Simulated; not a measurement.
A set of 12 reactions (hydrogenolysis), with CCSD(T)/CBS values in kJ/mol:

```json
{"reaction": "`CO[SiH](F)OC` + H₂ → `CO[SiH2]OC` + H–F", "ΔE": "142.7"}
{"reaction": "`OC/C(F)=C/Cl` + H₂ → `OC/C=C/Cl` + H–F", "ΔE": "-102.5"}
{"reaction": "`CCCCC(O)CC` + H₂ → `CCCCCO` + `CC`", "ΔE": "-42.1"}
{"reaction": "`CCB(C)[SiH3]` + H₂ → `CB(C)[SiH3]` + CH₄", "ΔE": "-77.8"}
{"reaction": "`FC([SiH3])[SeH]` + H₂ → `[SiH3]C[SeH]` + H–F", "ΔE": "-124.9"}
{"reaction": "`FC(S)[TeH]` + H₂ → `SC[TeH]` + H–F", "ΔE": "-117.3"}
{"reaction": "`C[SiH2][SiH]1B[SiH2]1` + H₂ → `[SiH3][SiH]1B[SiH2]1` + CH₄", "ΔE": "-27.6"}
{"reaction": "`[NH2][GeH2][F]` + H₂ → `[NH2][GeH3]` + H–F", "ΔE": "58.5"}
{"reaction": "`[CH3][Mg][N](C)C` + H₂ → `[CH3][MgH]` + `CNC`", "ΔE": "34.0"}
{"reaction": "`COC(F)CCl` + H₂ → `COC(C)F` + HCl", "ΔE": "-90.3"}
{"reaction": "`N[SiH](Cl)[GeH3]` + H₂ → `N[SiH2][GeH3]` + HCl", "ΔE": "94.7"}
{"reaction": "`CCC(N)CN` + H₂ → `CC(N)CN` + CH₄", "ΔE": "-70.6"}
```

Program: an electronic-structure code. Geometries: PBE0-D4/def2-TZVP. ΔE: electronic, gas phase. CBS: MP2 limit from def2 TZ/QZ plus the TZ coupled-cluster correction, frozen cores. This one scheme is used for every species. Double bonds are as drawn, so ΔE can hold a change between cis and trans. DFT in def2-TZVPP. B3LYP here is the variant with VWN-RPA as its local correlation; programs differ in this. def2 core potentials past Kr. For Ge, Mg, Se, Te outer-core shells are correlated without core-valence functions, which leaves a few kJ/mol of doubt a bond. Scalar relativity is left out up to krypton. Each species was taken in one conformer, which may not be the lowest.

(1) Give the mean, mean absolute and largest difference (level minus CCSD(T)/CBS, kJ/mol) for: PBE-D4, r2SCAN-D4, PBE0-D4, B3LYP-D4, B2PLYP, r2SCAN, PBE0, HF/def2-TZVPP, MP2/def2-TZVPP, CCSD(T)/def2-TZVPP, SCS-MP2/def2-QZVPP, HF/CBS(def2), MP2/CBS(def2), CCSD/CBS(def2). (Best estimate.)

The largest T1 diagnostic in the set is 0.016, for `[SiH3][SiH]1B[SiH2]1` (customary mark 0.02).

CCSD(T)/CBS is a level of theory with its own doubt, and the functionals carry their triple-zeta basis error, so these figures describe this set and don't rank the functionals.

Answers

(1) The program gave:
```json
{"level": "PBE-D4", "mean": "4.2", "mean absolute": "7.6", "largest": "20.3"}
{"level": "r2SCAN-D4", "mean": "5.8", "mean absolute": "8.5", "largest": "21.3"}
{"level": "PBE0-D4", "mean": "-0.9", "mean absolute": "5.3", "largest": "-15.6"}
{"level": "B3LYP-D4", "mean": "2.3", "mean absolute": "7.5", "largest": "15.7"}
{"level": "B2PLYP", "mean": "-1.8", "mean absolute": "7.5", "largest": "-13.9"}
{"level": "r2SCAN", "mean": "4.5", "mean absolute": "9.0", "largest": "20.9"}
{"level": "PBE0", "mean": "-4.6", "mean absolute": "8.4", "largest": "-19.2"}
{"level": "HF/def2-TZVPP", "mean": "-14.5", "mean absolute": "16.2", "largest": "-40.0"}
{"level": "MP2/def2-TZVPP", "mean": "1.3", "mean absolute": "3.2", "largest": "-5.9"}
{"level": "CCSD(T)/def2-TZVPP", "mean": "-1.3", "mean absolute": "2.7", "largest": "-7.1"}
{"level": "SCS-MP2/def2-QZVPP", "mean": "0.0", "mean absolute": "2.0", "largest": "7.0"}
{"level": "HF/CBS(def2)", "mean": "-14.1", "mean absolute": "16.4", "largest": "-38.4"}
{"level": "MP2/CBS(def2)", "mean": "2.6", "mean absolute": "5.7", "largest": "11.1"}
{"level": "CCSD/CBS(def2)", "mean": "-3.9", "mean absolute": "3.9", "largest": "-6.0"}
```

Wall times of runs on species here (2 to 24 atoms): PBE-D4/def2-TZVPP single point (30 runs), 0.1 to 7.5 s each on 2 to 4 threads, plus one NVIDIA H100 GPU for 4 of the runs; r2SCAN-D4/def2-TZVPP single point (30 runs), 0.2 to 9 s each on 2 to 4 threads, plus one NVIDIA H100 GPU for 4 of the runs; B3LYP-D4/def2-TZVPP single point (30 runs), 0.1 to 9 s each on 2 to 4 threads, plus one NVIDIA H100 GPU for 4 of the runs; MP2/def2-QZVPP single point (23 runs), 7 to 46 s each on 2 to 4 threads, plus one NVIDIA H100 GPU for 4 of the runs; PBE0-D4/def2-TZVP relaxation (30 runs), 0.15 s to 2.1 min each on 2 to 4 threads, plus one NVIDIA H100 GPU for 4 of the runs; CCSD(T)/def2-TZVPP single point (30 runs), 0.1 s to 10 min each on 2 to 4 threads, plus one NVIDIA H100 GPU for 5 of the runs. They ran on various AMD EPYC, Arm Neoverse and Intel Xeon processors (where recorded). Some hosts and some GPUs were shared, so the times are rough. The program was a development build.
